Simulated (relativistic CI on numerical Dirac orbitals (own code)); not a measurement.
# Electric-dipole transitions in Fm2+

These numbers are calculated, not measured: Dirac-Coulomb-Breit CI, KLI orbitals optimised for each configuration, a model potential for QED, valence Slater integrals scaled by 0.85, P86 correlation energy added to each configuration (own radial code, finite nucleus).

Configurations in the expansion (outside the closed core [Xe] 4f14 5d10 6s2): 5f¹²6p⁶, 5f¹¹6p⁶7s, 5f¹¹6p⁶6d, 5f¹¹6p⁶7p, 5f¹¹6p⁶8s, 5f¹¹6p⁶7d, 5f¹²6p⁵6d, 5f¹¹6p⁶8p, 5f¹⁰6p⁶7s7p, 5f¹¹6p⁶9s, 5f¹¹6p⁶8d, 5f¹¹6p⁶5g, 5f¹¹6p⁶9d, 5f¹¹6p⁶6g, 5f¹³6p⁵, 5f¹²6p⁵7s. Double excitations out of closed p, d and f shells are left out; levels of such configurations are missing from the list, as are those of other unlisted configurations, and high levels can miss mixing partners.

| λ vac (nm) | Lower | Upper | A (s⁻¹) | log gf | S velocity/length |
| --- | --- | --- | --- | --- | --- |
| 195.48 | 5f¹¹6p⁶7s ³H°6 [16] | 5f¹¹6p⁶7p ³H6 [389] | 4.60e+08 | 0.53 | 0.89 |
| 196.81 | 5f¹¹6p⁶7s ⁵I°8 [5] | 5f¹¹6p⁶7p ⁵I8 [280] | 5.17e+08 | 0.71 | 0.92 |
| 197.31 | 5f¹¹6p⁶7s ³H°6 [16] | 5f¹¹6p⁶7p ³I7 [384] | 7.53e+08 | 0.82 | 0.90 |
| 197.71 | 5f¹¹6p⁶7s ³G°5 [12] | 5f¹¹6p⁶7p ³H6 [363] | 7.44e+08 | 0.75 | 0.90 |
| 198.97 | 5f¹¹6p⁶7s ³F°4 [13] | 5f¹¹6p⁶7p ³F4 [371] | 5.84e+08 | 0.49 | 0.89 |
| 199.14 | 5f¹¹6p⁶7s ³I°7 [8] | 5f¹¹6p⁶7p ³H6 [291] | 5.01e+08 | 0.59 | 0.89 |
| 199.97 | 5f¹¹6p⁶7s ⁵I°8 [5] | 5f¹¹6p⁶7p ⁵K9 [269] | 8.84e+08 | 1.00 | 0.92 |
| 200.47 | 5f¹¹6p⁶7s ³I°7 [8] | 5f¹¹6p⁶7p ³I7 [283] | 3.61e+08 | 0.51 | 0.90 |
| 201.17 | 5f¹¹6p⁶7s ⁵I°7 [22] | 5f¹¹6p⁶7p ⁵K8 [395] | 8.66e+08 | 0.95 | 0.93 |
| 203.06 | 5f¹¹6p⁶7s ³I°7 [8] | 5f¹¹6p⁶7p ⁵I8 [280] | 3.03e+08 | 0.50 | 0.92 |
| 203.59 | 5f¹¹6p⁶7s ³I°7 [8] | 5f¹¹6p⁶7p ⁵K7 [276] | 2.49e+08 | 0.36 | 0.90 |
| 257.06 | 5f¹¹6p⁶6d ⁵L°10 [17] | 5f¹¹6p⁶7p ⁵K9 [269] | 2.38e+08 | 0.65 | 0.67 |
| 260.35 | 5f¹¹6p⁶7s ⁵I°8 [5] | 5f¹¹6p⁶7p ³K8 [158] | 1.39e+08 | 0.38 | 0.85 |
| 261.64 | 5f¹¹6p⁶7s ³G°5 [12] | 5f¹¹6p⁶7p ³F4 [240] | 2.75e+08 | 0.40 | 0.83 |
| 261.73 | 5f¹¹6p⁶7s ³H°6 [16] | 5f¹¹6p⁶7p ³G5 [262] | 2.52e+08 | 0.45 | 0.85 |
| 263.86 | 5f¹¹6p⁶7s ⁵I°8 [5] | 5f¹¹6p⁶7p ⁵H7 [151] | 3.28e+08 | 0.71 | 0.85 |
| 265.33 | 5f¹¹6p⁶7s ¹H°5 [18] | 5f¹¹6p⁶7p ³H6 [257] | 2.39e+08 | 0.52 | 0.80 |
| 271.40 | 5f¹¹6p⁶7s ³I°7 [8] | 5f¹¹6p⁶7p ³K8 [158] | 2.52e+08 | 0.67 | 0.85 |
| 310.82 | 5f¹¹6p⁶6d ⁵G°6 [9] | 5f¹¹6p⁶7p ⁵H7 [151] | 9.61e+07 | 0.32 | 0.59 |
| 340.24 | 5f¹¹6p⁶6d ³L°9 [11] | 5f¹¹6p⁶7p ³K8 [158] | 1.01e+08 | 0.47 | 0.56 |

Terms are leading LS components. Brackets give the number of a level in order of energy, since labels repeat. The list gives strong lines, with weight on those to low levels, among the lowest 400 of 5473 levels, so that lines to higher ones, which can be the strongest, are missing, and without lines across small gaps between configurations, and without 20 lines that miss the measured interval by over 3.5 %, start from a term whose rates miss tabulated ones by over 60 %, have gauges far apart or, lacking measured levels, span too small a gap for the errors found; lines with a level outside our table were not tested and can miss by more. Levels whose partners in the same complex of configurations lie outside the list can be far off, and so can their lines. Rates are taken at the computed energies, electric ones in the length gauge. A velocity-to-length ratio far from 1 marks an uncertain rate.

Correlation outside the listed configurations is missing or only estimated: errors of thousands of cm⁻¹ between configurations and terms are usual at this charge. Rates and lifetimes follow the computed energies and can be off by large factors. The fine structure of a lone outer electron comes out too small, for d and f at times inverted, and misplaced configurations move strength between like terms.

LS names give the leading component of a level, which can be under half, so a name can repeat, a term be missing and a line seem to break the LS rules.

The calculation behind this took 5.5 s on one thread of Intel Xeon 6975P-C (Granite Rapids). The host was shared with other jobs, which can slow a run.
